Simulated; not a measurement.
Values are calculated unless marked as measured or tabulated.
A nucleus of charge 106.8 with 105 electrons, 105 electrons, occupied as [Rn] 5f14 6d3 7s2. Code: a radial shooting solver on a logarithmic mesh with Libxc functionals. Model: scalar-relativistic Kohn-Sham, BLYP, spin-polarised, spherical densities, point nucleus; open shells are filled with parallel spins first (spin-orbit coupling, left out, can overturn this in heavy ions).

Normalised radial functions P(r) = r R(r), r in bohr:

| r | 7s up | 7s down |
|---|---|---|
| 0.0007483 | 0.0406 | 0.0392 |
| 0.001022 | 0.0473 | 0.0456 |
| 0.001397 | 0.0541 | 0.0523 |
| 0.001908 | 0.0605 | 0.0584 |
| 0.002586 | 0.0652 | 0.0630 |
| 0.003533 | 0.0668 | 0.0644 |
| 0.004826 | 0.0625 | 0.0603 |
| 0.006593 | 0.0495 | 0.0478 |
| 0.009007 | 0.0251 | 0.0242 |
| 0.01221 | -0.0102 | -0.0099 |
| 0.01668 | -0.0531 | -0.0513 |
| 0.02278 | -0.0883 | -0.0852 |
| 0.03113 | -0.0913 | -0.0881 |
| 0.04252 | -0.0395 | -0.0381 |
| 0.05763 | 0.0555 | 0.0536 |
| 0.07873 | 0.1304 | 0.1259 |
| 0.1076 | 0.0820 | 0.0791 |
| 0.1469 | -0.0893 | -0.0862 |
| 0.1991 | -0.1800 | -0.1737 |
| 0.2721 | -0.0050 | -0.0047 |
| 0.3717 | 0.2379 | 0.2296 |
| 0.5078 | 0.1218 | 0.1172 |
| 0.6937 | -0.2679 | -0.2589 |
| 0.9401 | -0.3567 | -0.3428 |
| 1.284 | 0.0555 | 0.0576 |
| 1.755 | 0.5749 | 0.5594 |
| 2.397 | 0.7423 | 0.7310 |
| 3.275 | 0.5193 | 0.5317 |
| 4.438 | 0.2177 | 0.2368 |
| 6.063 | 0.0474 | 0.0558 |
| 8.283 | 0.0046 | 0.0060 |

7s up: eigenvalue -22.191 eV, 6 radial nodes at r = 0.0113, 0.0487, 0.126, 0.274, 0.562, 1.24 bohr, <r> = 2.56 bohr, 90 % of the charge inside 3.66 bohr. 7s down: eigenvalue -20.907 eV, 6 radial nodes at r = 0.0113, 0.0487, 0.126, 0.274, 0.562, 1.24 bohr, <r> = 2.62 bohr, 90 % of the charge inside 3.75 bohr.

The run behind this took 0.51 s on one thread (processor not recorded).
